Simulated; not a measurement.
Results of a calculation; reference values are marked as such.
All-electron atom: Cm+ in [Rn] 5f7 7s2.

Level of theory: scalar-relativistic Kohn-Sham, LDA (Slater exchange, Perdew-Wang correlation), spin-unpolarised, spherical densities, point nucleus (a radial shooting solver on a logarithmic mesh with Libxc functionals).

Energy parts (hartree):
total: -31210.1784
kinetic: 37483.9722
electron-nucleus: -79703.3624
Hartree: 11503.8642
exchange-correlation: -494.6525

Orbitals (lengths in bohr, moments of r in powers of bohr; <r^-3> diverges for s and p1/2; r(max) is where P^2 peaks):
| orbital | occ. | eigenvalue (hartree) | r(max) | <r> | <r^2> | <r^-3> |
|---|---|---|---|---|---|---|
| 1s | 2 | -4736.956 | 0.007493 | 0.01278 | 0.0002311 | - |
| 2s | 2 | -900.7730 | 0.04514 | 0.05366 | 0.003434 | - |
| 2p | 6 | -736.0167 | 0.03910 | 0.05066 | 0.003150 | 57070 |
| 3s | 2 | -230.8379 | 0.1282 | 0.1386 | 0.02202 | - |
| 3p | 6 | -185.6161 | 0.1321 | 0.1439 | 0.02406 | 14080 |
| 3d | 10 | -149.1262 | 0.1082 | 0.1312 | 0.02010 | 1501 |
| 4s | 2 | -60.56387 | 0.2847 | 0.2988 | 0.1007 | - |
| 4p | 6 | -45.83046 | 0.3067 | 0.3240 | 0.1191 | 3788 |
| 4d | 10 | -31.96589 | 0.3093 | 0.3353 | 0.1292 | 371.3 |
| 4f | 14 | -17.58361 | 0.2660 | 0.3276 | 0.1250 | 84.54 |
| 5s | 2 | -14.04901 | 0.5843 | 0.6124 | 0.4191 | - |
| 5p | 6 | -9.38067 | 0.6520 | 0.6921 | 0.5376 | 948.4 |
| 5d | 10 | -4.73655 | 0.7313 | 0.8045 | 0.7349 | 77.10 |
| 6s | 2 | -2.35909 | 1.229 | 1.341 | 2.008 | - |
| 6p | 6 | -1.24549 | 1.480 | 1.672 | 3.145 | 151.2 |
| 5f | 7 | -0.54258 | 0.9184 | 1.219 | 1.822 | 8.604 |
| 7s | 2 | -0.39597 | 3.051 | 3.445 | 13.27 | - |

The highest occupied level is 7s at -10.775 eV. Summed over all electrons, <r^2> = 77.97 bohr^2, which gives a Langevin (diamagnetic) susceptibility term of -61.8 x 10^-6 cm^3/mol.

The calculation behind this took 0.2 s of wall time on one thread (processor not recorded).
